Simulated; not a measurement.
Question: Sg, 106 electrons, occupied as [Rn] 5f14 6d4 7s2. Calculated with a radial shooting solver on a logarithmic mesh with Libxc functionals: scalar-relativistic Kohn-Sham, r2SCAN, spin-polarised, spherical densities, finite nucleus; open shells are filled with parallel spins first (spin-orbit coupling, left out, can overturn this in heavy ions); meta-GGA in the generalised Kohn-Sham scheme; Fermi nuclear charge, rms radius 5.97 fm (estimated from 0.836 A^(1/3) + 0.57 fm); hard spherical wall at 2 bohr. Some entries of the table are withheld. Estimate them.

orbital,occ.,eigenvalue (Ry),<1/r> (bohr^-1)
1s down,1,-12184.76,163.2
1s up,1,-12184.76,163.2
2s up,1,-2413.322,38.58
2s down,1,-2413.282,38.58
2p up,3,-1879.387,29.10
2p down,3,-1879.352,29.10
3s up,1,-633.1043,13.95
3s down,1,-633.0976,13.95
3p up,3,-489.0016,11.36
3p down,3,-488.9932,11.36
3d up,5,-390.6599,10.31
3d down,5,-390.6361,10.31
4s up,1,-171.1287,6.104
4s down,1,-171.1033,6.103
4p up,3,-124.2966,5.120
4p down,3,-124.2794,5.119
4d up,5,-86.66306,4.596
4d down,5,-86.63819,4.596
4f up,7,-50.15888,4.243
4f down,7,-50.13114,4.243
5s up,1,-37.49751,2.836
5s down,1,-37.40997,2.836
5p up,3,-22.40122,2.366
5p down,3,-22.33306,2.363
5d up,5,-9.22554,1.990
5d down,5,-9.17230,1.988
6s up,1,-2.27550,1.238
6s down,1,-2.07761,1.255
6p up,3,1.73676,1.080
6p down,3,2.04139,1.092
5f up,7,2.72270,1.491
5f down,7,2.82554,1.504
6d up,4,6.19470,1.040
6d down,0,6.53903,1.042
7s up,1,11.04891,1.198
7s down,1,11.23033,1.186
6f up,0,11.99562,1.171
6f down,0,12.28947,1.157
7p up,0,15.94486,(1)
7p down,0,16.08396,(2)
7d up,0,21.63767,1.263
7d down,0,21.78908,1.268

Answer: 
(1) 7p up <1/r> (bohr^-1): 1.224
(2) 7p down <1/r> (bohr^-1): 1.222

Time and hardware: the run behind this took 0.39 s on one thread (processor not recorded).
